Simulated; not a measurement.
Reactions of C$_{2}$H$_{9}$ClGeSi, SMILES `C[CH2][GeH]([SiH3])[Cl]`.

Program: an electronic-structure code. Geometries: PBE0-D4/def2-TZVP. ΔE: electronic, gas phase. CCSD(T)/CBS is the MP2 limit (def2-TZVPP, def2-QZVPP) plus CCSD(T) − MP2 in def2-TZVPP, frozen cores. This one scheme is used for every species. DFT in def2-TZVPP. For Ge outer-core shells are correlated without core-valence functions, which leaves a few kJ/mol of doubt a bond. Scalar relativity is left out up to krypton. Each species was taken in one conformer, which may not be the lowest.

```csv
reaction,CCSD(T)/CBS(def2) (kJ/mol)
`C[CH2][GeH]([SiH3])[Cl]` → `C[CH2][GeH]` + `[SiH3]Cl`,173
`C[CH2][GeH]([SiH3])[Cl]` → `CC[SiH3]` + `[Cl][GeH]`,?
`C[CH2][GeH]([SiH3])[Cl]` + H₂ → `[SiH3][GeH2][Cl]` + `CC`,-24
`C[CH2][GeH]([SiH3])[Cl]` + `CSCS` → `CSCS[SiH3]` + `C[CH2][GeH2][Cl]`,-40
```

Fill in the missing values. (An estimate is asked.)

The calculation gave: `C[CH2][GeH]([SiH3])[Cl]` → `CC[SiH3]` + `[Cl][GeH]`: +135.5 kJ/mol.

Largest T1 diagnostic: 0.013, for `[Cl][GeH]`.

Wall times of runs on species here: PBE0-D4/def2-TZVP vibrational analysis (10 runs), 0.15 s to 3.7 min each. They ran on 2 to 4 threads of various AMD EPYC and Arm Neoverse processors (where recorded). Some shared hosts; development build.
